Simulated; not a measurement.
Start from `N#CC1CCCC1` and change one atom or group to get `OC1CCCC1`.

PBE0-D4/def2-TZVP geometries, multiplicity 1. Each molecule was computed in one conformer, which needn't be the lowest.

```json
{"property": "HOMO energy (ωB97M-V/def2-TZVPP) / eV", "`N#CC1CCCC1`": "-11.28"}
{"property": "HOMO energy (PBE0/def2-TZVPP) / eV", "`N#CC1CCCC1`": "-8.97"}
{"property": "zero-point energy (PBE0-D4/def2-TZVP) / kJ/mol", "`N#CC1CCCC1`": "367.9"}
{"property": "ideal-gas entropy at 298 K and 1 bar (rigid rotor, harmonic PBE0-D4/def2-TZVP) / J/(mol·K)", "`N#CC1CCCC1`": "346"}
{"property": "HOMO–LUMO gap (PBE0/def2-TZVPP) / eV", "`N#CC1CCCC1`": "9.42"}
{"property": "HOMO–LUMO gap (ωB97M-V/def2-TZVPP) / eV", "`N#CC1CCCC1`": "13.30"}
```

Task: What does the change do to each property? (Best estimate.)

Result: Computed: 
| property | `OC1CCCC1` | shift |
| --- | --- | --- |
| HOMO energy (ωB97M-V/def2-TZVPP) / eV | -10.00 | 1.28 |
| HOMO energy (PBE0/def2-TZVPP) / eV | -7.58 | 1.39 |
| zero-point energy (PBE0-D4/def2-TZVP) / kJ/mol | 381.8 | 13.9 |
| ideal-gas entropy at 298 K and 1 bar (rigid rotor, harmonic PBE0-D4/def2-TZVP) / J/(mol·K) | 330 | -16 |
| HOMO–LUMO gap (PBE0/def2-TZVPP) / eV | 8.43 | -0.99 |
| HOMO–LUMO gap (ωB97M-V/def2-TZVPP) / eV | 12.31 | -0.99 |

With PBE0 the HOMO rises by 1.39 eV and the LUMO rises by 0.40 eV, so the gap narrows by about 0.99 eV. PBE moves the HOMO by 1.66 eV and ωB97M-V by 1.28 eV. Modes under 60 cm⁻¹, often nearly free rotors, make the harmonic entropy too high.

Positive LUMOs are unbound, so they and the gaps depend on the basis.

Wall-clock times of runs on species here (16 atoms): PBE0-D4/def2-TZVPP single point (2 runs), 2.9 to 15 s each; wB97M-V/def2-TZVPP single point (2 runs), 6.5 to 13 s each; B97M-V/def2-TZVPP single point (2 runs), 5.5 to 17 s each; PBE0-D4/def2-TZVP relaxation (2 runs), 23 to 30 s each; PBE0-D4/def2-TZVP vibrational analysis (2 runs), 1.7 to 4.1 min each. They ran on one NVIDIA H100 GPU, with 2 threads of AMD EPYC 7R13. The hosts and some GPUs were shared with other jobs. The program was a development build.
